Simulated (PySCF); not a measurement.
Compound: C2H13PSi3.
Atom-mapped SMILES: `[CH3:1][CH2:2][Si@H:3]([SiH3:4])[SiH2:5][PH2:6]` (hydrogens: H7, H8, H9 on C1; H10, H11 on C2; H12 on Si3; H13, H14, H15 on Si4; H16, H17 on Si5; H18, H19 on P6)

Structure used (GFN2-xTB), in Å, numbered top down from 1:
```xyz
19
C2H13PSi3 angstrom
C     -1.7893   -2.0509    0.4508
C     -1.8214   -0.6032   -0.0206
Si    -0.3138    0.4180    0.5747
Si    -0.4500    2.6173   -0.1867
Si     1.6206   -0.7310   -0.0540
P      3.2574    0.8000   -0.1354
H     -2.6710   -2.5917    0.1100
H     -0.9070   -2.5594    0.0665
H     -1.7623   -2.0973    1.5369
H     -2.7403   -0.1348    0.3348
H     -1.8724   -0.5864   -1.1108
H     -0.4060    0.3842    2.0553
H     -0.6321    2.6841   -1.6393
H      0.7814    3.3390    0.1329
H     -1.5572    3.3795    0.3978
H      2.0496   -1.8609    0.7896
H      1.6044   -1.2877   -1.4157
H      3.3035    0.9933    1.2309
H      4.2962   -0.1030   -0.0946
```

Theory: TDDFT B3LYP/def2-SVPD, vertical, gas phase, core orbitals frozen in the response (PySCF 2.14.0, density-fitted response routines).

Transition dipole moments from the ground state, in atomic units and in the frame of the coordinates above (overall signs are arbitrary), for the states with f of 0.002 or more among the lowest 7:

```csv
state,E (eV),μx,μy,μz
S1,5.532,0.166,0.217,-0.075
S2,5.829,-0.473,-0.194,0.029
S3,6.287,-0.253,0.377,0.161
S4,6.356,0.307,0.099,0.021
S5,6.398,-0.276,0.022,-0.113
S6,6.481,0.806,0.141,-0.086
S7,6.511,0.168,-0.721,0.056
```

What oscillator strength does each state have?

f = (2/3) ΔE |μ|² with ΔE in hartree (27.2114 eV).

```csv
state,|μ|² (au),|μ| (D),f
S1,0.080,0.72,0.011
S2,0.262,1.30,0.037
S3,0.233,1.23,0.036
S4,0.105,0.82,0.016
S5,0.090,0.76,0.014
S6,0.677,2.09,0.107
S7,0.551,1.89,0.088
```

Which bond between heavy atoms lies closest to the direction of the S6 transition dipole?

Si5–P6 and C2–Si3, at 33° from it; next Si3–Si5 at 41°.

What angle do the transition dipoles of S3 and S7 make?

|cos θ| = |μa·μb| / (|μa| |μb|) = 0.85, so θ ≈ 31° (taken between 0 and 90°, since the signs are arbitrary).

What peak molar absorption coefficient would the strongest computed level give as a lone Gaussian band 0.5 eV wide at half height?

ε(max) = 2.175×10⁸ f / FWHM, with the width in cm⁻¹. S6: 2.175×10⁸ × 0.1075 / 4033 ≈ 5800 L mol⁻¹ cm⁻¹.

One conformer stands for the species.

Timing: the TDDFT B3LYP/def2-SVPD run behind this (19 atoms in its input) took 91 s (wall time) on one thread of Arm Neoverse N1, with a peak memory of 0.98 GiB. The host was shared with other jobs, which can slow a run.
